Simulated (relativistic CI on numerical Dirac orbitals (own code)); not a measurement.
Computed by Dirac-Coulomb-Breit CI, KLI orbitals optimised for each configuration, model QED (radiative potential, 1s self-energy scaled to tabulated hydrogen-like ionisation energies up to Z = 110 and extrapolated), unscaled Slater integrals (own radial code, finite nucleus).

The strongest absorption lines from the ground level of an ion, among the configurations computed and to levels below about 1440 eV (vacuum wavelength in nm, gf): 0.96270 (0.66), 1.0206 (0.027), 1.0564 (0.56), 1.0719 (0.18), 1.0955 (0.0011), 1.1133 (0.00035), 1.1589 (1.1e-05), 1.2121 (1.7e-05).

Question: Which ion is it?
A. Rg51+
B. Lv54+
C. Lv56+
D. Lv58+

Answer: C. Lv56+ has 60 electrons and the ground level 4d¹⁰4f¹⁴ ¹S0; the strongest line goes to 4d⁹4f¹⁴5p ³D°1. The pattern of lines fixes the number of electrons, and along that sequence the line energies rise steadily with the charge (about as its square where n changes within one kind of shell, about linearly where n is kept but much faster in heavy ions where fine structure, which grows about as Z⁴, sets the gap, and irregularly where shells cross), which fixes Z. Configurations outside the model, such as inner-shell arrays, can give stronger lines. At this charge energies of transitions that change n are usually good to better than 1 %, and those within a shell (Δn = 0) to a few per cent.

LS names give the leading component of a level, which can be under half, so a name can repeat, a term be missing and a line seem to break the LS rules.

The run behind this took 1.5 s of wall time on one thread (processor not recorded).
